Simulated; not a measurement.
Input:

Input:
```yaml
crystal:
  periodic: [false, false, false]
  atoms:
    - {symbol: C, position_ang: [2.66833323, 0.64000169, -0.50376979]}
    - {symbol: C, position_ang: [1.49614703, -0.14885321, 0.07224085]}
    - {symbol: C, position_ang: [0.16098951, 0.46573101, -0.34471914]}
    - {symbol: C, position_ang: [-1.06440459, -0.18465485, 0.12773369]}
    - {symbol: O, position_ang: [-0.94124666, -1.35798936, 0.61776455]}
    - {symbol: C, position_ang: [-2.38068428, 0.47285149, 0.06617746]}
    - {symbol: H, position_ang: [2.65923635, 1.67618312, -0.16075641]}
    - {symbol: H, position_ang: [2.64794578, 0.64338981, -1.59512356]}
    - {symbol: H, position_ang: [3.61173823, 0.19550606, -0.19064570]}
    - {symbol: H, position_ang: [1.53937031, -1.18639894, -0.26229280]}
    - {symbol: H, position_ang: [1.55355509, -0.16711335, 1.16287367]}
    - {symbol: H, position_ang: [0.05317962, 0.46418948, -1.44495238]}
    - {symbol: H, position_ang: [0.08462130, 1.53058405, -0.09115576]}
    - {symbol: H, position_ang: [-2.43942327, 1.15065539, -0.78458676]}
    - {symbol: H, position_ang: [-2.47171302, 1.09149905, 0.96999171]}
    - {symbol: H, position_ang: [-3.20865767, -0.23656138, 0.05249095]}
    - {symbol: H, position_ang: [-1.78216476, -1.76847534, 0.89606205]}
basis:
  gaussian:
    orbitals: def2-TZVPD
hamiltonian:
  xc: {name: B2PLYP}
total_charge: 1
magnetization: {spin_polarized: false}
correlation: {electrons: outside_noble_gas}
```

Problem. What final total energy does it print?

Solution. -271.96694 Eh (B2PLYP/def2-TZVPD). The basis has 324 functions.
